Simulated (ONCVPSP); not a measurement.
**Pu: one change to an ONCV potential, before and after**

```
Element                 : plutonium (Pu)
Generator               : ONCVPSP 4.0.1
Type                    : optimised norm-conserving Vanderbilt (ONCV)
Functional              : PBEsol
Relativity              : scalar-relativistic
Frozen core             : [Xe] 4f14 5d10
Valence charge          : 16
Reference configuration : 5f6 6s2 6p6 7s2
Partial waves           : 6s+7s: rc 2.50 bohr, ncon 4, nbas 7, qcut 4.8 1/bohr, 2 projectors; 6p: rc 2.05 bohr, ncon 5, nbas 9, qcut 3.2 1/bohr, 2 projectors, debl 1.2 Ha; d scattering state at 0.31 Ha: rc 2.15 bohr, ncon 4, nbas 7, qcut 5 1/bohr, 1 projector; 5f: rc 1.60 bohr, ncon 4, nbas 9, qcut 9.2 1/bohr, 2 projectors, debl 3.5 Ha
Local potential         : polynomial inside 1.50 bohr (lpopt 4, dvloc0 3 Ha)
Core correction         : Teter function, fcfact 5.5, rcfact 1.05
```

In the d channel the program set the typed energies aside and used 0.050 Ha.

All-electron outer shells of the reference configuration (PBEsol, scalar-relativistic, ld1.x):

```json
{"shell": "6s", "level (eV)": "-49.08", "outermost node (bohr)": "0.75", "outermost maximum (bohr)": "1.29"}
{"shell": "6p", "level (eV)": "-22.41", "outermost node (bohr)": "0.85", "outermost maximum (bohr)": "1.56"}
{"shell": "7s", "level (eV)": "-3.88", "outermost node (bohr)": "1.69", "outermost maximum (bohr)": "3.47"}
{"shell": "5f", "level (eV)": "-2.00", "outermost node (bohr)": "0.42", "outermost maximum (bohr)": "0.99"}
```

Change: local potential polynomial inside 1.05 bohr (lpopt 5, dvloc0 -1 Ha).

Cutoffs: the cutoffs (Ha) at which the residual kinetic energy of the hardest occupied pseudo-wave falls to 1 and 0.1 mHa per electron; they do not see the model core or the augmentation charge, which bear on the density cutoff. Errors are all-electron minus pseudo energies relative to the spin-unpolarised reference configuration.

Problem. What does the change do?

Solution. The potential gets neither clearly harder nor softer (51 Ha and 62 Ha → 51 Ha and 62 Ha); a bound ghost appears in d, f, p, s, which as a rule spoils a file; the errors of the 3 common tests hardly move; the range in which the p phases agree widens (upper end 2.8 → at the end of the scan); the range in which the d phases agree widens (upper end 1.9 → 3.1). In the separable form a ghost depends on how the local part lies against the semilocal potential of the channel, so the choice of the local part can create or remove one.

```csv
quantity,base,changed
"cutoff, loose",51 Ha,51 Ha
"cutoff, tight",62 Ha,62 Ha
bound ghosts,none,"s, p, d, f"
GHOST(+) flags under 300 eV,none,none
tests with a reliable result,3 of 4,3 of 4
"error for 5f6 6s2 6p6 7s1, meV [ΔE 6.36 eV]",-4.2,-4.2
"error for 5f6 6s2 6p6 7s0, meV [ΔE 18.01 eV]",-11,-11
"error for 5f5 6s2 6p6 7s2, meV [ΔE 7.20 eV]",+68,+67
s: phases at 2.54 bohr within 0.05 rad from the reference energy up to (Ha; the scan ends near 5),3.1,3.0
p: phases at 2.09 bohr within 0.05 rad from the reference energy up to (Ha; the scan ends near 5),2.8,to the end of the scan
d: phases at 2.19 bohr within 0.05 rad from the reference energy up to (Ha; the scan ends near 5),1.9,3.1
f: phases at 1.62 bohr within 0.05 rad from the reference energy up to (Ha; the scan ends near 5),to the end of the scan,to the end of the scan
"rms error of d²Exc/dni dnj with the model core, mHa",2.90,2.90
```

 A true bound ghost makes a file unfit for plane-wave use even where its test errors are small: the radial tests pick states by their node count and pass the ghost by.

The phases are scanned on a grid, which can step over a narrow ghost, so a range of agreement may be shorter than given.

Cost: of two timed runs behind this, the shorter took 5.7 s of wall time and the longer 5.8 s, on one thread (processor not recorded).
